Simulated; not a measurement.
Numerical settings for the astatine ion At3+, [Hg] 6p2. Calculated with a radial shooting solver on a logarithmic mesh with Libxc functionals: Dirac Kohn-Sham, PBE, spin-unpolarised, spherical densities, point nucleus; open shells fill j = l - 1/2 first. The defaults (mesh step 0.008 in ln r, mesh end at 40 bohr or more with all orbitals vanishing there, Anderson mixing 0.5 over 9 steps, residual threshold near 1e-9 with the energy settled to 1e-9 hartree or 1e-11 of itself, here a cap of 61 iterations) give E = -22925.729 hartree and 6p1/2 at -34.738 eV in 14 iterations. Run on one thread of a shared host, so times are rough (Intel(R) Xeon(R) 6975P-C): 0.16 s of CPU time, 0.16 s wall, 14 iterations on 2546 mesh points. One setting is changed at a time: mesh step in ln r 0.02; mesh step in ln r 0.005; mesh step in ln r 0.08; mesh end (bohr) 20; mesh end (bohr) 12; residual threshold 0.001; residual threshold 1e-05; mixing 0.05; linear mixing, mixing 0.5; linear mixing, mixing 1; mixing history 20; iteration cap 8. Which runs fail to converge, and which converge to a wrong energy?

Answer. Not converged within the cap: mesh step in ln r 0.08; linear mixing, mixing 1; iteration cap 8. No run marked as converged misses the energy by more than 1 mhartree.
